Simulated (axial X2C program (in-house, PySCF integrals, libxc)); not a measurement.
What spin–orbit coupling does to BeAt⁻

Calculated with an axial X2C code built on PySCF integrals. Spin-free means the one-electron spin-free X2C Hamiltonian; two-component (2c) means X2C with spin–orbit coupling and atomic mean-field two-electron Coulomb and Gaunt terms, so the difference of the two also holds small scalar two-electron terms. Basis: At dyall-acv3z [13s15p11d6f1g], Be dyall-av3z [9s9p4d2f] (cores contracted in-house); Gaussian nuclei, density fitting, unrestricted open shells. Masses: At 209.987 u, Be 9.012 u.

Spin-free state: M_S = 0, Λ = 0 (closed shell); fragments At- + Be.

```json
{"level": "PBE0", "Re (Å)": "2.581", "ωe (cm⁻¹)": "281.3", "De (eV)": "0.847", "μ (D)": "-7.53"}
{"level": "HF", "Re (Å)": "2.715", "ωe (cm⁻¹)": "199.7", "De (eV)": "0.363", "μ (D)": "-7.19"}
{"level": "MP2", "Re (Å)": "2.564", "ωe (cm⁻¹)": "283.9", "De (eV)": "0.725", "μ (D)": "n/a"}
{"level": "CCSD", "Re (Å)": "2.616", "ωe (cm⁻¹)": "252.9", "De (eV)": "0.605", "μ (D)": "n/a"}
{"level": "CCSD(T)", "Re (Å)": "2.598", "ωe (cm⁻¹)": "265.6", "De (eV)": "0.676", "μ (D)": "n/a"}
{"level": "PBE50", "Re (Å)": "2.584", "ωe (cm⁻¹)": "277.2", "De (eV)": "0.781", "μ (D)": "-7.59"}
```

Correlated methods: 10 electrons correlated (number of frozen shells: At 5 s, 4 p, 3 d, 1 f; Be 1 s), 274 virtual spin orbitals or spinors in MP2, 90 natural virtuals in coupled cluster.

Dipoles are positive if Be is the positive end and refer to the centre of mass.

Two-component determinant lowest at the distance of the search:

Ω = 0 (closed shell); fragments At- + Be.

```tsv
level	Re (Å)	ωe (cm⁻¹)	De (eV)	μ (D)
PBE0	2.614	268.7	0.838	-7.43
HF	2.763	186.1	0.348	-6.96
MP2	2.595	270.7	0.710	n/a
CCSD	2.652	238.6	0.590	n/a
CCSD(T)	2.631	251.7	0.661	n/a
PBE50	2.615	266.0	0.774	-7.50
```

(1) From the two tables, how do the constants change at the CCSD(T) level (2c against spin-free)?

Occupations by symmetry block were frozen at the best pattern of an incomplete PBE0 search. De is counted from the lowest determinant-based energies of the atoms at the same level, without counterpoise correction. Coupled cluster ran in a truncated set of natural virtual spinors; the MP2 energy of the rest was added. (T) has no such correction and the atoms are truncated less, which lowers De at CCSD(T) by a hundredth of an eV or more. The highest occupied level of some functionals is positive through self-interaction error; at Hartree–Fock it is bound. With the outer-core shells frozen, correlated bond lengths of heavy atoms tend to come out a few hundredths of an ångström too long. Hartree–Fock gets electron affinities wrong, so its lowest charge split need not be the true one.

Results:

(1) At the CCSD(T) level Re rises by 0.033 Å and ωe decreases by 13.9 cm⁻¹; De changes by -0.015 eV.

Run times: 10 timed runs behind this (inputs of 2 atoms) took 2.2 to 23 s of wall time each (median 5 s), on one thread of Arm Neoverse V2. The hosts were shared, so the times are rough.
